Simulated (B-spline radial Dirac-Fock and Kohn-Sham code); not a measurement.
**X-ray scattering factor of Cf⁴⁵⁺**

System: the Cf⁴⁵⁺ ion, [Kr] 4d10 4f7.

Model: Dirac-Fock densities. Program: a radial B-spline solver. f₀ is the Fourier transform of the spherical electron density, S the Waller-Hartree incoherent function, and s = sin θ/λ.

```
s (Å⁻¹)      f₀       S
      0  53.000   0.000
   0.05  52.947   0.039
    0.1  52.790   0.154
   0.15  52.530   0.345
    0.2  52.169   0.609
   0.25  51.710   0.943
    0.3  51.157   1.342
   0.35  50.515   1.803
    0.4  49.789   2.321
   0.45  48.986   2.889
    0.5  48.110   3.502
    0.6  46.173   4.838
    0.7  44.037   6.282
    0.8  41.762   7.789
    0.9  39.408   9.321
      1  37.032  10.847
    1.1  34.684  12.343
    1.2  32.409  13.793
    1.4  28.211  16.529
    1.6  24.619  19.039
    1.8  21.690  21.347
      2  19.385  23.486
    2.5  15.656  28.198
      3  13.426  32.040
    3.5  11.613  35.072
      4   9.926  37.458
      5   7.219  40.987
      6   5.659  43.528
```

f₀ starts at the number of electrons, 53, and has fallen to half at s ≈ 1.50 Å⁻¹. The sum of ⟨r²⟩ over the electrons is 2.852 bohr².

Values without a named source are computed, but for edge energies of neutral atoms, which are taken from tables.
